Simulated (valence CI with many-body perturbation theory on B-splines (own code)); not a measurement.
# Energy levels of Cm13+

Level of theory: valence CI with perturbative core correlation (CI+MBPT): five valence electrons over a frozen Dirac-Fock core [Xe] 4f14 5d10, a basis of 7 s, 7 p, 7 d, 7 f, 4 g, 2 h functions for each j, with the one-electron correlation potential Σ1, the two-electron term Σ2, the three-electron term Σ3, Breit, model QED; selected CI, second order for the rest, scaled by the run's own slope (own B-spline code, finite nucleus).

No measured spectrum was set against this ion. As an estimate, terms of the open shell hold to a few per cent of their energy, and close levels can change places; configurations with another count of f electrons can be misplaced by thousands of cm⁻¹. Among the levels kept, up to 1600 cm⁻¹ of a level comes from second order outside the variational space, and about a tenth of that is noise between levels of different J, which matters for small intervals.

Levels 1 to 45 of 217, with energies above the lowest level, (5f5/2 6s^2 6p1/2^2) J=5/2. "Leading %" is the weight of the configuration and term that name the level; weights of strongly mixed levels are sums over their largest components and can fall short. In the jj column 3d3/2^4 stands for four electrons in 3d with j = 3/2. Lifetimes count E1, E2, E3, M1 and M2 decay at the calculated energies, and are blank where another channel may lead or the interval is too uncertain; long ones can be off by a factor of two.

```
No.  Configuration  Term     J  E (cm⁻¹)  Leading %  Lifetime                     Leading jj     Second component
  1     5f.6s2.6p2   2F°   5/2       0.0         37                5f5/2 6s^2 6p1/2^2 (97 %)  32 % 5f.6s2.6p2 4G°
  2     5f.6s2.6p2   2F°   7/2     19523         32   10.6 ms      5f7/2 6s^2 6p1/2^2 (96 %)  18 % 5f.6s2.6p2 4D°
  3     5f2.6s2.6p   4I°   9/2     67776         57    266 ms      5f5/2^2 6s^2 6p1/2 (97 %)  31 % 5f2.6s2.6p 2H°
  4     5f2.6s2.6p   4G°   5/2     79898         60   14.8 ms      5f5/2^2 6s^2 6p1/2 (89 %)  30 % 5f2.6s2.6p 2F°
  5     5f2.6s2.6p   4H°   7/2     81119         41   5.90 ms      5f5/2^2 6s^2 6p1/2 (90 %)  35 % 5f2.6s2.6p 2G°
  6     5f2.6s2.6p   2D°   3/2     81852         26   15.2 ms      5f5/2^2 6s^2 6p1/2 (71 %)  25 % 5f2.6s2.6p 4F°
  7     5f2.6s2.6p   4I°  11/2     87823         53   5.39 ms  5f5/2 5f7/2 6s^2 6p1/2 (98 %)  17 % 5f2.6s2.6p 4H°
  8     5f2.6s2.6p   4H°   9/2     88551         26   24.8 ms  5f5/2 5f7/2 6s^2 6p1/2 (98 %)  18 % 5f2.6s2.6p 4G°
  9     5f2.6s2.6p   4G°   7/2     90515         40   3.80 ms  5f5/2 5f7/2 6s^2 6p1/2 (95 %)  17 % 5f2.6s2.6p 4F°
 10        6s2.6p3   2P°   3/2     91866         28   6.79 ms      6s^2 6p1/2^2 6p3/2 (60 %)     17 % 6s2.6p3 4S°
 11     5f2.6s2.6p   4F°   5/2     93057         33   7.05 ms  5f5/2 5f7/2 6s^2 6p1/2 (94 %)  24 % 5f2.6s2.6p 4D°
 12     5f2.6s2.6p   4G°   9/2     97109         26   7.68 ms  5f5/2 5f7/2 6s^2 6p1/2 (94 %)  16 % 5f2.6s2.6p 2H°
 13     5f2.6s2.6p   2F°   7/2    101950         36   3.79 ms  5f5/2 5f7/2 6s^2 6p1/2 (93 %)  21 % 5f2.6s2.6p 4D°
 14     5f2.6s2.6p   4G°  11/2    102080         52   15.5 ms      5f7/2^2 6s^2 6p1/2 (61 %)  27 % 5f2.6s2.6p 2H°
 15     5f2.6s2.6p   2I°  13/2    102110         37   18.2 ms  5f5/2 5f7/2 6s^2 6p1/2 (63 %)  23 % 5f2.6s2.6p 4H°
 16     5f2.6s2.6p   4D°   1/2    105430         47   5.41 ms      5f5/2^2 6s^2 6p1/2 (84 %)  26 % 5f2.6s2.6p 2P°
 17     5f2.6s2.6p   4D°   3/2    106990         26   3.15 ms  5f5/2 5f7/2 6s^2 6p1/2 (70 %)  24 % 5f2.6s2.6p 2D°
 18     5f2.6s2.6p   4P°   1/2    109480         42    146 ms  5f5/2 5f7/2 6s^2 6p1/2 (98 %)  31 % 5f2.6s2.6p 4D°
 19     5f2.6s2.6p   2F°   5/2    110190         32   1.83 ms  5f5/2 5f7/2 6s^2 6p1/2 (86 %)  16 % 5f2.6s2.6p 4D°
 20     5f2.6s2.6p   4D°   7/2    111180         32   2.02 ms      5f7/2^2 6s^2 6p1/2 (97 %)  22 % 5f2.6s2.6p 2F°
 21     5f2.6s2.6p   2H°   9/2    114440         32   3.08 ms      5f7/2^2 6s^2 6p1/2 (95 %)  20 % 5f2.6s2.6p 2G°
 22     5f2.6s2.6p   4D°   3/2    117520         39   2.47 ms  5f5/2 5f7/2 6s^2 6p1/2 (81 %)  19 % 5f2.6s2.6p 2P°
 23     5f2.6s2.6p   2H°  11/2    118230         48            5f5/2 5f7/2 6s^2 6p1/2 (59 %)  42 % 5f2.6s2.6p 2I°
 24     5f2.6s2.6p   2K°  13/2    118940         47   4.59 ms      5f7/2^2 6s^2 6p1/2 (62 %)  32 % 5f2.6s2.6p 2I°
 25     5f2.6s2.6p   2P°   3/2    125840         28   3.20 ms      5f7/2^2 6s^2 6p1/2 (88 %)  22 % 5f2.6s2.6p 4P°
 26     5f2.6s2.6p   2D°   5/2    126770         31   2.84 ms      5f7/2^2 6s^2 6p1/2 (89 %)  30 % 5f2.6s2.6p 2F°
 27     5f.6s2.6p2   4G°   5/2    150750         44   23.3 μs  5f5/2 6s^2 6p1/2 6p3/2 (95 %)  31 % 5f.6s2.6p2 2D°
 28     5f.6s2.6p2   4G°   7/2    153010         46   40.8 μs  5f5/2 6s^2 6p1/2 6p3/2 (92 %)  45 % 5f.6s2.6p2 2G°
 29     5f2.6s2.6p   2P°   1/2    154170         77                5f7/2^2 6s^2 6p1/2 (75 %)   6 % 5f2.6s2.6p 4D°
 30     5f.6s2.6p2   4F°   3/2    157910         60   22.1 μs  5f5/2 6s^2 6p1/2 6p3/2 (96 %)  19 % 5f.6s2.6p2 4D°
 31        5f3.6s2   4I°   9/2    161600         53    423 μs            5f5/2^3 6s^2 (65 %)     16 % 5f3.6s2 2H°
 32     5f.6s2.6p2   4D°   7/2    164790         34   31.6 μs  5f5/2 6s^2 6p1/2 6p3/2 (56 %)  17 % 5f.6s2.6p2 2G°
 33     5f.6s2.6p2   4G°   9/2    165080         29    127 μs  5f5/2 6s^2 6p1/2 6p3/2 (53 %)     28 % 5f3.6s2 4I°
 34     5f.6s2.6p2   2F°   5/2    165700         50    113 μs  5f5/2 6s^2 6p1/2 6p3/2 (88 %)  26 % 5f.6s2.6p2 4F°
 35     5f.6s2.6p2   2D°   3/2    168300         35    165 μs  5f5/2 6s^2 6p1/2 6p3/2 (68 %)  18 % 5f.6s2.6p2 4D°
 36     5f.6s2.6p2   4F°   9/2    172020         46   25.5 μs  5f7/2 6s^2 6p1/2 6p3/2 (89 %)  24 % 5f.6s2.6p2 4G°
 37        5f3.6s2   4I°  11/2    173180         89                5f5/2^2 5f7/2 6s^2 (92 %)      7 % 5f3.6s2 2H°
 38     5f.6s2.6p2   2D°   5/2    174220         42   37.7 μs  5f7/2 6s^2 6p1/2 6p3/2 (90 %)  37 % 5f.6s2.6p2 4D°
 39     5f.6s2.6p2   2P°   1/2    174660         48   95.3 μs  5f5/2 6s^2 6p1/2 6p3/2 (86 %)  39 % 5f.6s2.6p2 4D°
 40     5f.6s2.6p2   2G°   7/2    176090         40   27.3 μs  5f7/2 6s^2 6p1/2 6p3/2 (65 %)  26 % 5f.6s2.6p2 4F°
 41     5f.6s2.6p2   2H°  11/2    180580         46    171 μs  5f7/2 6s^2 6p1/2 6p3/2 (78 %)  32 % 5f.6s2.6p2 4G°
 42     5f.6s2.6p2   2F°   7/2    181540         65   88.7 μs  5f7/2 6s^2 6p1/2 6p3/2 (79 %)  11 % 5f.6s2.6p2 2G°
 43        5f3.6s2   4I°  13/2    182350         88                5f5/2 5f7/2^2 6s^2 (56 %)      9 % 5f3.6s2 2K°
 44        5f3.6s2   4F°   3/2    182730         61    255 μs            5f5/2^3 6s^2 (44 %)     12 % 5f3.6s2 2D°
 45     5f.6s2.6p2   2G°   9/2    183940         58    125 μs  5f7/2 6s^2 6p1/2 6p3/2 (78 %)  16 % 5f.6s2.6p2 2H°
```

Where two levels of one J and parity lie close, their mixing, g and order are uncertain.

The ionisation energy to 6s2.6p2 3P_0 of the next ion comes out as 223.73 eV (NIST: 235 ± 12 eV (theoretical)). All 217 levels together are meant to be complete up to 385840 cm⁻¹.

Run time: the calculation behind this took 20 min of wall time on one thread of Intel Xeon at 2.3 GHz. The host was shared with other jobs, which can slow a run.
